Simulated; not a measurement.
Reactions of ClH$_{4}$NOSSi (`N[Si](O)(S)Cl`).

Isolated molecules relaxed with PBE0-D4/def2-TZVP; ΔE leaves out vibrations. CCSD(T)/CBS adds triple-zeta CCSD(T) − MP2 to the extrapolated MP2 energy (def2 sets, frozen cores). This one scheme is used for every species. Functionals use def2-TZVPP. For Br, Ge outer-core shells are correlated without core-valence functions, which leaves a few kJ/mol of doubt a bond. Scalar relativity is left out up to krypton. One conformer a species, not always the lowest.

| reaction | r2SCAN-D4 (kJ/mol) | PBE0-D4 (kJ/mol) |
| --- | --- | --- |
| `N[Si](O)(S)Cl` + `CC(C)[SiH3]` → `N[SiH](O)Cl` + `CC(C)([SiH3])S` | 113 | 112 |
| `N[Si](O)(S)Cl` + `C#[C][GeH2][Cl]` → `C#C[Si](N)(O)S` + `[Cl][GeH2][Cl]` | 7 | 8 |
| `N[Si](O)(S)Cl` + HBr → `N[Si](O)(Cl)Br` + H₂S | -30 | -29 |
| `N[Si](O)(S)Cl` + H₂O → `N[Si](O)(O)S` + HCl | -9 | -3 |
| `N[Si](O)(S)Cl` → `O[Si]Cl` + `NS` | 387 | 376 |
| `N[Si](O)(S)Cl` + `N=CBO` → `N=C[Si](N)(O)S` + `OBCl` | 21 | 21 |
| `N[Si](O)(S)Cl` + H₂ → `O[SiH](S)Cl` + NH₃ | 54 | 48 |
| `N[Si](O)(S)Cl` + H₂ → `N[SiH](S)Cl` + H₂O | 96 | 85 |
| `N[Si](O)(S)Cl` + H₂ → `N[SiH](O)Cl` + H₂S | 50 | 47 |
| `N[Si](O)(S)Cl` + `CC([SiH3])[SiH3]` → `C[Si](N)(S)Cl` + `OC([SiH3])[SiH3]` | 168 | 164 |

Give the CCSD(T)/CBS values in the same order. (An estimate is asked.)

Computed: 105, 12, -33, -7, 376, 23, 50, 88, 44, 172 kJ/mol.

Largest T1 diagnostic: 0.014, for `N=CBO`.

Wall times of runs on species here: PBE0-D4/def2-TZVP vibrational analysis (22 runs), 0.15 s to 3.8 min each. They ran on 2 to 4 threads of various AMD EPYC, Arm Neoverse and Intel Xeon processors (where recorded), plus one NVIDIA H100 GPU for one of the runs. Some shared hosts and GPUs; development build.
